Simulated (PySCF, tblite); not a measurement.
Isomers of C6H8N (doublet state). Calculated harmonic vibrations of the isolated species, GFN2-xTB (tblite), most abundant isotopes, no scaling. Against measured fundamentals such values can be off by several per cent, at times by over 20. One conformer each. Open shells enter through the occupations alone, without spin polarisation, and single modes of such species can be off by tens of per cent.

Electronic energies: B3LYP/pcH-1 single points on the GFN2-xTB geometries (PySCF, gas phase).

```csv
SMILES,"electronic energy, lowest = 0 (kcal/mol)"
C[C@@H](N)/C=C1[C]=C\1,46.7
[H]/N=[C]/C1(C=C)CC1,0.0
[H]/[C]=C\C[C@@H](N)C#C,32.5
C[C@H]([NH])C=C1C=C1,42.4
[H]/N=C/[C]=CC1CC1,5.8
C#C[C@H](C[CH2])N=C,30.3
C#C[C@H]([CH]C)N=C,21.9
[H]/[C]=C\[C@H](N)CC#C,31.8
```

Question: How do GFN2-xTB zero-point energies change the relative energies?

Answer: 
```json
{"SMILES": "[H]/N=[C]/C1(C=C)CC1", "ZPE (kcal/mol)": "75.5", "of it from modes above 1550 cm⁻¹": "40.8", "electronic (kcal/mol)": "0.0", "with ZPE, lowest = 0 (kcal/mol)": "0.0", "lowest mode (cm⁻¹)": "67", "rings": "1"}
{"SMILES": "[H]/N=C/[C]=CC1CC1", "ZPE (kcal/mol)": "75.2", "of it from modes above 1550 cm⁻¹": "37.9", "electronic (kcal/mol)": "5.8", "with ZPE, lowest = 0 (kcal/mol)": "5.5", "lowest mode (cm⁻¹)": "54", "rings": "1"}
{"SMILES": "C#C[C@H]([CH]C)N=C", "ZPE (kcal/mol)": "72.5", "of it from modes above 1550 cm⁻¹": "40.2", "electronic (kcal/mol)": "21.9", "with ZPE, lowest = 0 (kcal/mol)": "18.9", "lowest mode (cm⁻¹)": "12i", "rings": "0"}
{"SMILES": "C#C[C@H](C[CH2])N=C", "ZPE (kcal/mol)": "72.8", "of it from modes above 1550 cm⁻¹": "40.2", "electronic (kcal/mol)": "30.3", "with ZPE, lowest = 0 (kcal/mol)": "27.6", "lowest mode (cm⁻¹)": "84", "rings": "0"}
{"SMILES": "[H]/[C]=C\\[C@H](N)CC#C", "ZPE (kcal/mol)": "73.7", "of it from modes above 1550 cm⁻¹": "43.9", "electronic (kcal/mol)": "31.8", "with ZPE, lowest = 0 (kcal/mol)": "30.0", "lowest mode (cm⁻¹)": "50", "rings": "0"}
{"SMILES": "[H]/[C]=C\\C[C@@H](N)C#C", "ZPE (kcal/mol)": "74.0", "of it from modes above 1550 cm⁻¹": "44.0", "electronic (kcal/mol)": "32.5", "with ZPE, lowest = 0 (kcal/mol)": "31.0", "lowest mode (cm⁻¹)": "53", "rings": "0"}
{"SMILES": "C[C@H]([NH])C=C1C=C1", "ZPE (kcal/mol)": "74.1", "of it from modes above 1550 cm⁻¹": "40.5", "electronic (kcal/mol)": "42.4", "with ZPE, lowest = 0 (kcal/mol)": "41.0", "lowest mode (cm⁻¹)": "70", "rings": "1"}
{"SMILES": "C[C@@H](N)/C=C1[C]=C\\1", "ZPE (kcal/mol)": "74.3", "of it from modes above 1550 cm⁻¹": "40.6", "electronic (kcal/mol)": "46.7", "with ZPE, lowest = 0 (kcal/mol)": "45.4", "lowest mode (cm⁻¹)": "21", "rings": "1"}
```

The zero-point energies span 3.0 kcal/mol, from `C#C[C@H]([CH]C)N=C` to `[H]/N=[C]/C1(C=C)CC1`. Slightly imaginary modes are left out of the zero-point energy: `C#C[C@H]([CH]C)N=C` 12.1i cm⁻¹. The order is unchanged.

Question: And how do the electronic energies of GFN2-xTB itself compare?

Answer: `[H]/N=[C]/C1(C=C)CC1` 0.0; `[H]/N=C/[C]=CC1CC1` 0.7; `C#C[C@H]([CH]C)N=C` 18.6; `C#C[C@H](C[CH2])N=C` 21.6; `[H]/[C]=C\[C@H](N)CC#C` 37.4; `[H]/[C]=C\C[C@@H](N)C#C` 37.9; `C[C@H]([NH])C=C1C=C1` 39.2; `C[C@@H](N)/C=C1[C]=C\1` 46.8 kcal/mol, lowest = 0. Against the energies above, taken from the same isomer `[H]/N=[C]/C1(C=C)CC1`, the largest difference is 8.7 kcal/mol.

Question: What do entropy and thermal enthalpy add at 298.15 K and 1 bar (rigid rotor, harmonic oscillator, one conformer each)?

Answer: 
```tsv
SMILES	point group	symmetry number	S (cal/(mol K))	H − H(0) (kcal/mol)	ZPE + H − H(0) − TS (kcal/mol)
[H]/N=[C]/C1(C=C)CC1	Cs	1	86.2	5.39	55.2
[H]/N=C/[C]=CC1CC1	C1	1	88.2	5.44	54.4
C#C[C@H](C[CH2])N=C	C1	1	88.7	5.82	52.2
[H]/[C]=C\[C@H](N)CC#C	C1	1	92.3	6.10	52.3
[H]/[C]=C\C[C@@H](N)C#C	C1	1	92.2	6.07	52.6
C[C@H]([NH])C=C1C=C1	C1	1	88.0	5.67	53.6
```

S holds R ln(2S + 1) for the spin.

Not tabulated: `C#C[C@H]([CH]C)N=C` (lowest mode only 12i cm⁻¹); `C[C@@H](N)/C=C1[C]=C\1` (lowest mode only 21 cm⁻¹).

Wall time of the runs with 15 atoms in the input: PySCF (8 runs), 29 to 60 s each. They ran on one thread of various AMD EPYC, Arm Neoverse and Intel Xeon processors. Each time covers all that its run computed. The hosts were shared with other jobs, which can slow a run.
